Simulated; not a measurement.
Polarisabilities and homonuclear dispersion coefficients (atomic units). Level of theory: scalar-relativistic Kohn-Sham, exchange-only LDA, spin-polarised, spherical densities, finite nucleus; open shells are filled with parallel spins first (spin-orbit coupling, left out, can overturn this in heavy ions); Fermi nuclear charge, rms radius of each element as measured or else 0.836 A^(1/3) + 0.57 fm (a radial shooting solver on a logarithmic mesh with Libxc functionals). Response by self-consistent Sternheimer equations with the Hartree and adiabatic exchange-only LDA kernel, the relativistic mass of each level held fixed and spin-orbit coupling left out. For heavy and open-shell atoms this level of theory can miss by tens of per cent. "Uncoupled" leaves out the induced potential. Quadrupole and octupole values are given only where no p, d or f shell is open.

species      configuration  alpha1 (bohr^3)  alpha1, uncoupled     C6  recommended alpha1
Ru            [Kr] 4d7 5s1            61.60              108.2  590.3           72 +/- 10
Ni+               [Ar] 3d9            10.16              14.13  35.97                   -
Hf+      [Xe] 4f14 5d1 6s2            51.07              97.91  507.9                   -
Po2+              [Hg] 6p2            16.77              27.44      -                   -
Sn       [Kr] 4d10 5s2 5p2            68.85              100.1  764.1            53 +/- 6
Ru3+              [Kr] 4d5            5.369              7.737  24.88                   -

Recommended values: Schwerdtfeger and Nagle, table of static dipole polarisabilities (2023 update), measured or computed.

Timing: 6 timed runs behind this took 0.64 to 1.7 s of wall time each (median 1.2 s), on one thread (processor not recorded).
